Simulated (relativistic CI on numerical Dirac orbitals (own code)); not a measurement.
## Inner-shell lines of Cn CII

Computed by Dirac-Coulomb-Breit CI, orbitals from a KLI potential per configuration, a model potential for QED, unscaled Slater integrals (own radial code, finite nucleus).

Configuration list (outside the closed core 2s2 2p6): 1s2 3s, 1s 3s 3p, 1s 3s 4p, 1s 3p2, 1s2 3p, 1s 3p 4p. Levels of other configurations are missing.

The table holds the strongest lines. The upper levels have an inner-shell vacancy. Auger decay, open to those above the ionisation limit, is not computed, and radiative decays to configurations outside the model are missing too. Absolute energies can be off by a few tenths of a per cent, so close lines can change order. LS names give the leading component, which can be well under half, for lower levels too. Brackets number the levels in order of energy.

```csv
E (eV),Upper,Lower,A (s⁻¹),gA (s⁻¹)
182746.0,1s 3s 3p 4P°_3/2 [4],1s2 3s 2S_1/2 [1],1.14e+16,4.57e+16
182751.3,1s 3p2 4P_1/2 [7],1s2 3p 2P°_1/2 [2],1.73e+16,3.47e+16
182755.7,1s 3s 3p 4P°_1/2 [5],1s2 3s 2S_1/2 [1],6.64e+15,1.33e+16
182810.8,1s 3p2 2D_5/2 [12],1s2 3p 2P°_3/2 [3],1.15e+16,6.91e+16
182811.6,1s 3p2 4P_3/2 [13],1s2 3p 2P°_3/2 [3],1.09e+16,4.35e+16
182819.4,1s 3p2 2P_1/2 [14],1s2 3p 2P°_3/2 [3],1.16e+16,2.32e+16
182881.8,1s 3s 3p 2P°_1/2 [6],1s2 3s 2S_1/2 [1],5.21e+15,1.04e+16
185892.2,1s 3p2 4P_3/2 [13],1s2 3p 2P°_1/2 [2],9.57e+15,3.83e+16
185900.0,1s 3p2 2P_1/2 [14],1s2 3p 2P°_1/2 [2],2.61e+16,5.22e+16
185950.0,1s 3s 3p 2P°_3/2 [9],1s2 3s 2S_1/2 [1],2.16e+16,8.64e+16
185961.4,1s 3p2 2D_3/2 [15],1s2 3p 2P°_1/2 [2],1.65e+16,6.61e+16
185987.5,1s 3s 3p 2P°_1/2 [10],1s2 3s 2S_1/2 [1],2.58e+16,5.16e+16
185997.9,1s 3p2 4P_5/2 [16],1s2 3p 2P°_3/2 [3],6.61e+15,3.97e+16
186025.7,1s 3p2 2P_3/2 [17],1s2 3p 2P°_3/2 [3],3.91e+16,1.57e+17
186046.5,1s 3p2 2S_1/2 [18],1s2 3p 2P°_3/2 [3],1.96e+16,3.92e+16
186050.7,1s 3s 3p 2P°_3/2 [11],1s2 3s 2S_1/2 [1],4.68e+15,1.87e+16
192187.0,1s 3p 4p 4D_3/2 [22],1s2 3p 2P°_1/2 [2],4.02e+15,1.61e+16
192260.1,1s 3s 4p 4P°_3/2 [19],1s2 3s 2S_1/2 [1],4.05e+15,1.62e+16
192267.0,1s 3p 4p 4D_1/2 [24],1s2 3p 2P°_1/2 [2],3.72e+15,7.44e+15
192324.1,1s 3p 4p 2D_5/2 [33],1s2 3p 2P°_3/2 [3],4.05e+15,2.43e+16
192331.0,1s 3p 4p 4P_3/2 [34],1s2 3p 2P°_3/2 [3],3.33e+15,1.33e+16
192344.3,1s 3p 4p 2P_1/2 [35],1s2 3p 2P°_3/2 [3],4.03e+15,8.06e+15
192379.4,1s 3s 4p 2P°_1/2 [21],1s2 3s 2S_1/2 [1],2.68e+15,5.37e+15
193495.0,1s 3p 4p 2D_3/2 [30],1s2 3p 2P°_1/2 [2],5.89e+15,2.35e+16
193498.3,1s 3p 4p 2P_1/2 [31],1s2 3p 2P°_1/2 [2],1.10e+16,2.19e+16
193553.8,1s 3s 4p 2P°_3/2 [26],1s2 3s 2S_1/2 [1],6.82e+15,2.73e+16
193556.7,1s 3p 4p 2D_3/2 [32],1s2 3p 2P°_1/2 [2],5.08e+15,2.03e+16
193560.6,1s 3s 4p 2P°_1/2 [27],1s2 3s 2S_1/2 [1],1.09e+16,2.19e+16
193607.3,1s 3p 4p 2P_3/2 [38],1s2 3p 2P°_3/2 [3],4.21e+15,1.68e+16
193618.9,1s 3p 4p 2P_1/2 [39],1s2 3p 2P°_3/2 [3],8.55e+15,1.71e+16
193621.5,1s 3p 4p 2D_5/2 [40],1s2 3p 2P°_3/2 [3],7.47e+15,4.48e+16
193630.5,1s 3p 4p 2D_5/2 [41],1s2 3p 2P°_3/2 [3],3.40e+15,2.04e+16
193645.2,1s 3p 4p 2P_3/2 [42],1s2 3p 2P°_3/2 [3],6.73e+15,2.69e+16
193656.1,1s 3p 4p 2S_1/2 [43],1s2 3p 2P°_3/2 [3],2.44e+15,4.88e+15
193661.9,1s 3s 4p 2P°_3/2 [28],1s2 3s 2S_1/2 [1],4.10e+15,1.64e+16
```

Timing: the run behind this took 0.37 s of wall time on one thread (processor not recorded).
